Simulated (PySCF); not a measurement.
# A survey of $^{29}$Si NMR shifts

Non-relativistic, fast rotation and ring inversion assumed for equivalent nuclei, in vacuum, a single conformation. GFN2-xTB structure; GIAO PBE0/pcSseg-1 shieldings; PySCF 2.14.0 with density-fitted response routines.

Shieldings were converted by a linear fit to measured shifts: $^{29}$Si: δ = 279.94 − 0.822σ (rms 8.9 ppm, 72 shifts, 25.8 ppm with the 6 outliers that the fit left out vs TMS, solution or neat liquid). Occasional misses reach two or three times the rms, and more in compound classes unlike the fitted ones.

Q: Give the $^{29}$Si shifts of `CC[SiH2][SiH2]N`, `CCN([SiH3])[SiH3]`, `C[Si@@H](N)C[SiH3]`, `CN[Si@H](N)C#N`, `F[SiH]1CCPCC1`, `C[SiH2]/C=C(/Cl)C=O`.

A: 
```tsv
compound	environment	δ (ppm)
[CH3:1][CH2:2][SiH2:3][SiH2:4][NH2:5]	Si4: silicon bonded to N, Si, 2 H	-53.0
[CH3:1][CH2:2][SiH2:3][SiH2:4][NH2:5]	Si3: silicon bonded to C, Si, 2 H	-71.1
CCN([SiH3])[SiH3]	silicon bonded to N, 3 H (×2)	-44.8
[CH3:1][Si@@H:2]([NH2:3])[CH2:4][SiH3:5]	Si2: silicon bonded to 2 C, N, H	-18.3
[CH3:1][Si@@H:2]([NH2:3])[CH2:4][SiH3:5]	Si5: silicon bonded to C, 3 H	-70.6
CN[Si@H](N)C#N	silicon bonded to C, 2 N, H	-50.0
F[SiH]1CCPCC1	silicon bonded to 2 C, F, H, in a 6-membered ring	6.3
C[SiH2]/C=C(/Cl)C=O	silicon bonded to 2 C, 2 H	-50.9
```

Cost: 6 timed runs behind this (PBE0/pcSseg-1 NMR shielding; inputs of 13 to 17 atoms) needed 14 to 36 s of wall time each (median 27 s), on one thread of various Arm Neoverse and Intel Xeon processors (where recorded). Some hosts were shared with other jobs.
